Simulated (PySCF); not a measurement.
Numbering as in the mapped SMILES `[cH:1]1[cH:2][cH:3][c:4]([C@@H:5]2[CH2:6][CH2:7][SiH2:8]2)[n:9][cH:10]1`. Each H is labelled by its parent atom. Ha(C6), Ha(C7), Ha(Si8) are cis to C4 on the ring; Hb(C6), Hb(C7), Hb(Si8) are trans to C4 on the ring.

Non-relativistic Hamiltonian, one computed conformer, in vacuum. Shielding tensors at PBE0/pcSseg-1 (GIAO); coordinates at the GFN2-xTB level; PySCF.

References, each an isolated molecule treated in the same way: TMS for ¹³C (σref 186.93) and ¹H (σref 31.72) and ²⁹Si (σref 349.16); NH3 for ¹⁵N (σref 267.73).

```
  atoms  nucleus  count  δ (ppm)
    Si8     ²⁹Si      1    -20.0
     C5      ¹³C      1        ?
     C1      ¹³C      1    123.7
Ha(Si8)       ¹H      1     4.85
     C7      ¹³C      1      6.1
     N9      ¹⁵N      1    348.4
 Hb(C7)       ¹H      1        ?
  H(C3)       ¹H      1        ?
    C10      ¹³C      1        ?
     C4      ¹³C      1    173.3
  H(C1)       ¹H      1        ?
 H(C10)       ¹H      1        ?
     C6      ¹³C      1     31.5
     C3      ¹³C      1    125.1
 Ha(C6)       ¹H      1     3.27
 Hb(C6)       ¹H      1     2.77
  H(C5)       ¹H      1     3.17
Hb(Si8)       ¹H      1     5.05
     C2      ¹³C      1    142.0
 Ha(C7)       ¹H      1        ?
  H(C2)       ¹H      1     7.70
```

**Question.** Estimate the values marked ?.

**Answer.** 
- C10: 156.0 ppm, aromatic CH next to a ring nitrogen; the adjacent pyridine-type nitrogen withdraws density from it
- C5: 39.6 ppm, sp3 CH bonded to Si, on an aromatic ring
- H(C10): 8.93 ppm, hydrogen on an aromatic CH next to a ring nitrogen; ring current plus the neighbouring ring nitrogen
- H(C3): 7.08 ppm, hydrogen on an aromatic CH; it sits in the deshielding region of the aromatic ring current
- H(C1): 7.07 ppm, hydrogen on an aromatic CH; aromatic region
- Hb(C7): 1.59 ppm, hydrogen on an sp3 CH2 bonded to Si
- Ha(C7): 1.48 ppm, hydrogen on an sp3 CH2 bonded to Si

Shifts are as computed. Against solution values, carbons near 30 ppm lie about +3 ppm off and those near 130 ppm about +5 ppm. Of 1211 compounds with measured shifts, 218 miss one by over three times the rms of a fit or turn the order of signals round; such compounds aren't used in these exercises. Experimental scales use liquid or dissolved standards, which lie at an offset from isolated NH3 (liquid NH3: subtract about 20 ppm). Unscaled 15N shifts of sp2 nitrogen come out 20 to 40 ppm too high even then.

Run time: the PBE0/pcSseg-1 NMR shielding run behind this (21 atoms in its input) took 1.9 min (wall time) on one thread of Arm Neoverse N1, with a peak memory of 1 GiB. The host was shared, so the time is rough.
